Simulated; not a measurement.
All-electron atom: the mendelevium ion Md+ in [Hg] 5f13.25 6p5.75 7s1 (fractional occupations, a model configuration).

Method: scalar-relativistic Kohn-Sham, XLYP, spin-polarised, spherical densities, finite nucleus; open shells are filled with parallel spins first (spin-orbit coupling, left out, can overturn this in heavy ions); Fermi nuclear charge, rms radius 5.89 fm (estimated from 0.836 A^(1/3) + 0.57 fm); computed with a radial shooting solver on a logarithmic mesh with Libxc functionals.

Energy parts (hartree):
| part | energy |
|---|---|
| total | -35610.9725 |
| kinetic | 43755.2517 |
| electron-nucleus | -91862.9469 |
| Hartree | 13060.4256 |
| exchange-correlation | -563.7029 |

Orbitals (lengths in bohr, moments of r in powers of bohr; r(90%) holds 90 % of the orbital's charge):
| orbital | occ. | eigenvalue (hartree) | <r> | r(90%) |
|---|---|---|---|---|
| 1s up | 1 | -5374.044 | 0.01181 | 0.0221 |
| 1s down | 1 | -5374.044 | 0.01181 | 0.0221 |
| 2s up | 1 | -1042.936 | 0.04950 | 0.0777 |
| 2s down | 1 | -1042.935 | 0.04950 | 0.0777 |
| 2p up | 3 | -834.4496 | 0.04750 | 0.0779 |
| 2p down | 3 | -834.4490 | 0.04750 | 0.0779 |
| 3s up | 1 | -271.0296 | 0.1281 | 0.189 |
| 3s down | 1 | -271.0253 | 0.1281 | 0.189 |
| 3p up | 3 | -214.3572 | 0.1346 | 0.202 |
| 3p down | 3 | -214.3526 | 0.1346 | 0.202 |
| 3d up | 5 | -172.0937 | 0.1231 | 0.190 |
| 3d down | 5 | -172.0900 | 0.1231 | 0.190 |
| 4s up | 1 | -72.72895 | 0.2748 | 0.393 |
| 4s down | 1 | -72.72581 | 0.2748 | 0.393 |
| 4p up | 3 | -54.29114 | 0.3003 | 0.433 |
| 4p down | 3 | -54.28842 | 0.3003 | 0.433 |
| 4d up | 5 | -38.18732 | 0.3102 | 0.457 |
| 4d down | 5 | -38.18428 | 0.3102 | 0.457 |
| 4f up | 7 | -22.00495 | 0.2995 | 0.459 |
| 4f down | 7 | -22.00053 | 0.2995 | 0.459 |
| 5s up | 1 | -16.90563 | 0.5560 | 0.783 |
| 5s down | 1 | -16.89288 | 0.5559 | 0.783 |
| 5p up | 3 | -10.97378 | 0.6321 | 0.897 |
| 5p down | 3 | -10.95802 | 0.6319 | 0.897 |
| 5d up | 5 | -5.43786 | 0.7298 | 1.06 |
| 5d down | 5 | -5.41956 | 0.7295 | 1.06 |
| 5f up | 7 | -0.44326 | 1.092 | 1.77 |
| 5f down | 6.25 | -0.42287 | 1.093 | 1.77 |
| 6s up | 1 | -2.51846 | 1.230 | 1.75 |
| 6s down | 1 | -2.49786 | 1.231 | 1.75 |
| 6p up | 3 | -1.18319 | 1.588 | 2.32 |
| 6p down | 2.75 | -1.16377 | 1.588 | 2.32 |
| 6d up | 0 | -0.23464 | 3.052 | 4.85 |
| 6d down | 0 | -0.21837 | 3.091 | 4.91 |
| 7s up | 1 | -0.36801 | 3.430 | 4.98 |
| 7s down | 0 | -0.35315 | 3.458 | 5.01 |
| 7p up | 0 | -0.19737 | 4.852 | 7.09 |

The highest occupied level is 7s up at -10.014 eV. The density falls to 0.001 e/bohr^3 at r = 4.32 bohr. The electron density at the nucleus is 1.497e+07 e/bohr^3 (large components only).

The calculation behind this needed 0.38 s of wall time on one thread (processor not recorded).
